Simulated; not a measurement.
Q: The francium ion Fr82+, 5 electrons, occupied as [He] 2s2 2p1 (the NIST ground configuration). Method: Dirac Kohn-Sham, PBE, spin-unpolarised, spherical densities, point nucleus; open shells are shared between the two j in proportion to 2j + 1; computed with a radial shooting solver on a logarithmic mesh with Libxc functionals. Some entries of the table are withheld. Estimate them.

orbital,occ.,eigenvalue (hartree),<r^2> (bohr^2)
1s1/2,2,-4115.073,(1)
2s1/2,2,-1021.459,(2)
2p1/2,0.333333,(3),(4)
2p3/2,0.666667,(5),(6)

A: 
(1) 1s1/2 <r^2> (bohr^2): 0.0003029
(2) 2s1/2 <r^2> (bohr^2): 0.004224
(3) 2p1/2 eigenvalue (hartree): -1008.980
(4) 2p1/2 <r^2> (bohr^2): 0.002893
(5) 2p3/2 eigenvalue (hartree): -891.5544
(6) 2p3/2 <r^2> (bohr^2): 0.003917

The run behind this took 0.03 s on one thread (processor not recorded).
